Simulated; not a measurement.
CH2O, SMILES `[CH]O` (charge 0, multiplicity 1).

Z-matrix (Å, degrees):
```
O
H 1 0.9746
C 1 1.2987 2 115.85
H 3 1.1224 1 107.31 2 0.00
```
Charge 0, multiplicity 1.

Frozen-core energies in 6-31g from the program at a geometry from PBE0-D3(BJ)/def2-TZVP; the HF reference has <S^2> = 0.00 and the T1 diagnostic is 0.021.

| level | energy (Ha) |
|---|---|
| HF | -113.71487 |
| MP2 | -113.91088 |
| CCSD | -113.92875 |
| CCSD(T) | -113.93408 |

Estimate the energies of CCSDT, CCSDT(Q) and CCSDTQ, and give each level's difference from CCSDTQ.


```tsv
level	energy (Ha)	difference from CCSDTQ (mHa)
MP2	-113.91088	24.34
CCSD	-113.92875	6.47
CCSD(T)	-113.93408	1.14
CCSDT	-113.93464	0.58
CCSDT(Q)	-113.93528	-0.06
CCSDTQ	-113.93522	0.00
```
